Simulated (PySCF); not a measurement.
**CH$_{6}$Si$_{3}$ (charge 0, multiplicity 1)**

Method: PySCF with PBE0-D3(BJ)/def2-TZVP. In this run the bonds changed from the drawn structure [SiH3]C1[SiH]=[SiH]1.

The HOMO is -6.17 eV and the dipole moment is 2.28 D. The LUMO is -1.76 eV and the HOMO–LUMO gap comes out as 4.41 eV. The total energy is -24755.26 eV and the cost is around 70 core-seconds (rough).

```xyz
10

Si     1.1653     0.0079     0.3805
C     -0.0213    -0.7553    -0.7560
Si    -1.7441    -0.8262     0.1254
Si    -0.5164     1.0181    -1.2383
H      2.5846     0.1897    -0.0368
H      1.0422    -0.2028     1.8382
H      0.5173     1.4741     0.1922
H      0.2347    -1.4829    -1.5148
H     -1.2695    -0.1863     1.4291
H     -1.9928     0.7637    -0.4195
```
Charge 0, spin multiplicity 1.
